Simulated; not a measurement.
Total energies of BeMe(CN) (C₂H₃BeN) from the program at r2SCAN-D4/def2-TZVPD, gas phase (1 Eh = 27.2114 eV = 2625.5 kJ/mol). The reference geometry is relaxed at r2SCAN-D4/def2-TZVP.

```xyz
7

Be   -0.231    0.350    0.243
C     0.558   -0.858   -0.585
H     0.598   -1.793   -0.017
H     1.593   -0.587   -0.818
H     0.070   -1.089   -1.538
C    -1.020    1.568    1.068
N    -1.568    2.408    1.646
```

```json
{"state": "charge 0 singlet", "geometry": "reference", "energy (Eh)": "-147.47908"}
{"state": "charge -1 doublet", "geometry": "reference", "energy (Eh)": "-147.47389"}
{"state": "free Be atom (singlet)", "geometry": "–", "energy (Eh)": "-14.64790"}
{"state": "free C atom (triplet)", "geometry": "–", "energy (Eh)": "-37.83299"}
{"state": "free H atom (doublet)", "geometry": "–", "energy (Eh)": "-0.49993"}
{"state": "free N atom (quartet)", "geometry": "–", "energy (Eh)": "-54.58108"}
```

Question: Work out the vertical electron affinity, to the doublet.

Answer: E(charge 0 singlet) − E(charge -1 doublet) = -147.47908 − (-147.47389) = -0.00519 Eh = -0.14 eV; negative, so the extra electron isn't bound.

Question: What is the binding energy per atom against free atoms?

Answer: Atoms: 1 × (-14.64790) + 2 × (-37.83299) + 3 × (-0.49993) + 1 × (-54.58108) = -146.39475 Eh. Binding: -146.39475 − (-147.47908) = 1.08433 Eh = 29.51 eV, or 4.22 eV for each of 7 atoms (no zero-point energy, no counterpoise term).

At r2SCAN-D4/def2-TZVPD the highest occupied level of the charge -1 doublet lies above zero (up to 2.21 eV). By energy differences it is unbound by 0.14 eV (vertical, to the charge 0 singlet, at r2SCAN-D4/def2-TZVPD) and held by the finite basis.

Cost: of two timed runs behind this (r2SCAN-D4/def2-TZVPD single point; inputs of 7 atoms), the shorter took 1.5 s of wall time and the longer 12 s, on 4 threads of Arm Neoverse V1. Launch command: `dft run in.yaml --threads 4 --pin off --events-out ev --progress --plain --max-ram 3916MiB`. The hosts were shared, so the times are rough. The program was a development build.
